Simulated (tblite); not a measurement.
All values are computed: GFN2-xTB (tblite) harmonic vibrations without scaling, gas phase. This tight-binding method is rough: wavenumbers can miss measured ones by several per cent, in bad cases by 10 to 20. Modes of hydrogen on silicon can be 10 to 20 % off. One conformer each. Thermal functions are those of the rigid rotor and harmonic oscillator, without mixing of conformers.

**Question.** Order these by their zero-point energy, highest first (kJ/mol).
A. `[Si@@H](/C=C/OCC)(C=O)C#N`
B. `CC(=S)[C@H]1[SiH2]CC1`
C. `[H]/N=C\C(=C\C#C)O[SiH2]OC`
D. `C#C[SiH2][C@H]1CCS[SiH2]1`
E. `Cl[SiH2]c1ccco1`

**Answer.** A (356.6), C (351.9), B (345.7), D (330.6), E (200.5).

```
                    SMILES  atoms  mass (u)  symmetry number  modes under 300 cm⁻¹  ZPE (kJ/mol)  S translation (J/(mol K))  S rotation  S vibration      S     Cp
   CCO/C=C/[Si@@H](C#N)C=O     19    155.04                1                    10         356.6                      171.8       130.2        188.0  490.0  191.7
[H]/N=C\C(=C\C#C)O[SiH2]OC     19    155.04                1                    11         351.9                      171.8       128.3        177.5  477.6  193.3
    CC(=S)[C@@H]1CC[SiH2]1     17    130.03                1                     5         345.7                      169.6       120.5        107.6  397.7  146.2
 C#C[SiH2][C@H]1CCS[SiH2]1     18    158.00                1                     8         330.6                      172.0       126.5        139.0  437.5  180.5
           Cl[SiH2]c1ccco1     12    131.98                1                     4         200.5                      169.8       120.0         80.4  370.1  119.6
```

Entropies and Cp are for 298.15 K and 1 bar.

Run times: 4 of the runs behind this (GFN2-xTB harmonic vibrations; inputs of 17 to 19 atoms) needed 0.9 to 2.7 s of wall time each, on one thread of various Arm Neoverse and Intel Xeon processors. The hosts were shared with other jobs.
